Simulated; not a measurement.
Nd2+, 58 electrons, occupied as [Xe] 4f4. Method: scalar-relativistic Kohn-Sham, PBE, spin-unpolarised, spherical densities, finite nucleus; Fermi nuclear charge, rms radius 4.9123 fm; computed with a radial shooting solver on a logarithmic mesh with Libxc functionals.

Local quantities along the radius. ELF = 1/(1 + alpha^2) is the electron localisation function; alpha = (tau - tau_W)/tau_unif compares the Pauli kinetic energy density with that of the uniform gas. tau is taken from the large components.

| r (bohr) | ELF | alpha |
|---|---|---|
| 0.001106 | 0.999 | 0.02398 |
| 0.001267 | 0.999 | 0.02423 |
| 0.001464 | 0.999 | 0.02465 |
| 0.001677 | 0.999 | 0.02524 |
| 0.001937 | 0.999 | 0.02610 |
| 0.002219 | 0.999 | 0.02717 |
| 0.002563 | 0.999 | 0.02863 |
| 0.002936 | 0.999 | 0.03041 |
| 0.003391 | 0.999 | 0.03282 |
| 0.003885 | 0.999 | 0.03574 |
| 0.004486 | 0.998 | 0.03973 |
| 0.00514 | 0.998 | 0.04463 |
| 0.005889 | 0.997 | 0.05103 |
| 0.006801 | 0.996 | 0.06010 |
| 0.007791 | 0.995 | 0.07178 |
| 0.008998 | 0.992 | 0.08899 |
| 0.01031 | 0.988 | 0.1121 |
| 0.01191 | 0.979 | 0.1479 |
| 0.01364 | 0.962 | 0.1982 |
| 0.01575 | 0.928 | 0.2793 |
| 0.01805 | 0.864 | 0.3964 |
| 0.02084 | 0.747 | 0.5824 |
| 0.02388 | 0.593 | 0.8281 |
| 0.02758 | 0.436 | 1.137 |
| 0.0316 | 0.345 | 1.378 |
| 0.0362 | 0.326 | 1.439 |
| 0.04181 | 0.383 | 1.269 |
| 0.0479 | 0.496 | 1.007 |
| 0.05531 | 0.630 | 0.7667 |
| 0.06337 | 0.717 | 0.6286 |
| 0.07319 | 0.747 | 0.5825 |
| 0.08385 | 0.710 | 0.6396 |
| 0.09684 | 0.590 | 0.8329 |
| 0.1109 | 0.436 | 1.138 |
| 0.1281 | 0.338 | 1.400 |
| 0.1468 | 0.368 | 1.311 |
| 0.1682 | 0.505 | 0.9903 |
| 0.1942 | 0.666 | 0.7077 |
| 0.2225 | 0.746 | 0.5839 |
| 0.257 | 0.731 | 0.6059 |
| 0.2944 | 0.584 | 0.8445 |
| 0.34 | 0.310 | 1.492 |
| 0.3896 | 0.206 | 1.961 |
| 0.4499 | 0.349 | 1.366 |
| 0.5154 | 0.610 | 0.7993 |
| 0.5953 | 0.736 | 0.5990 |
| 0.682 | 0.720 | 0.6233 |
| 0.7876 | 0.593 | 0.8284 |
| 0.9024 | 0.407 | 1.206 |
| 1.034 | 0.292 | 1.558 |
| 1.194 | 0.328 | 1.430 |
| 1.368 | 0.489 | 1.022 |
| 1.58 | 0.646 | 0.7401 |
| 1.81 | 0.691 | 0.6680 |
| 2.09 | 0.635 | 0.7582 |
| 2.395 | 0.483 | 1.035 |
| 2.766 | 0.252 | 1.721 |
| 3.169 | 0.085 | 3.282 |
| 3.659 | 0.016 | 7.749 |
| 4.192 | 0.002 | 20.28 |
| 4.842 | 0.000 | 61.84 |
| 5.547 | 0.000 | 177.9 |

On this mesh the ELF has minima near r = 0.036, 0.13, 0.39, 1.0 bohr, which separate the shells, and maxima near 0.073 (0.75), 0.22 (0.75), 0.60 (0.74), 1.8 (0.69).

The run behind this took 0.19 s on one thread of Intel Xeon Platinum 8259CL. The host was shared with other jobs.
